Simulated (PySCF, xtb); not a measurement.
In(H)2(OH)(PH3) (H6InOP), SMILES P.[OH][InH2] (of its parts, which are bonded in the computed structure), neutral, multiplicity 1.

GFN2-xTB in xtb at its own geometry gives an orbital gap of 4.88 eV and a dipole moment of 2.16 D.

Coordinates come from a PBE0-D3(BJ)/def2-SVP optimisation. The def2 effective core potentials stand for the cores of In; spin–orbit coupling is left out.

### Question
What does M06-2X/def2-TZVPD (PySCF) give? (An estimate is asked for; the answer gives what the named calculation found.)

### Answer
gap 8.73 eV (levels -8.93 and -0.20 eV), dipole 2.73 D.
